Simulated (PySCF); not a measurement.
Geometry:
| atom | x (Å) | y (Å) | z (Å) |
| --- | --- | --- | --- |
| C1 | -1.250 | -0.385 | -0.003 |
| Ge2 | 0.360 | 0.689 | -0.158 |
| C3 | 1.869 | -0.445 | 0.257 |
| N4 | 2.759 | -1.143 | 0.515 |
| H5 | -1.342 | -0.781 | 1.018 |
| H6 | -1.211 | -1.227 | -0.707 |
| H7 | -2.132 | 0.230 | -0.228 |
| H8 | 0.407 | 1.840 | 0.856 |
| H9 | 0.598 | 1.204 | -1.583 |

Geometry: PBE0-D3(BJ)/def2-SVP; GIAO shifts from PySCF 2.14.0 with density-fitted response routines, gas phase, non-relativistic, averaged over equivalent atoms.

At PBE0/pcSseg-0 (62 basis functions, 4.2 s wall time on 1 thread of an Arm Neoverse V1, shared host):
| atoms | δ (ppm) |
| --- | --- |
| C3 | 136.2 |
| C1 | -6.6 |
| Ge2 | -200.6 |
| N4 | 377.2 |
| H8/H9 | 5.10 |
| H5/H6/H7 | 0.46 |

Referencing at the same level of theory: 13C (σ = 193.52 ppm), 1H (σ = 32.83 ppm) against TMS; GeMe4 for 73Ge (σ = 1548.48 ppm); 15N (σ = 266.02 ppm) vs NH3.

Estimate the result of repeating the calculation with PBE0/6-31G.

## Answers


```tsv
atoms	δ at PBE0/6-31G	change
C3	120.3	-15.9
C1	-3.9	+2.7
Ge2	-160.9	+39.7
N4	328.4	-48.8
H8/H9	4.73	-0.37
H5/H6/H7	0.63	+0.17
```

Scale: 13C (σ = 199.54 ppm) and 1H (σ = 32.61 ppm) vs TMS; 73Ge (σ = 1695.73 ppm) vs GeMe4; NH3 for 15N (σ = 260.69 ppm) (reference shieldings calculated alike).

The largest change is at N4 (nitrile nitrogen). Cost: 64 basis functions, 4.9 s wall time on 1 thread of an Arm Neoverse V1, shared host.

Relativistic effects, spin–orbit coupling among them, are left out; they matter for Ge and for the light atoms bonded to it. Experimental scales use liquid or dissolved standards, which lie at an offset from isolated NH3 (liquid NH3: subtract about 20 ppm). Unscaled 15N shifts of sp2 nitrogen often come out too high even then, by a few to some tens of ppm.
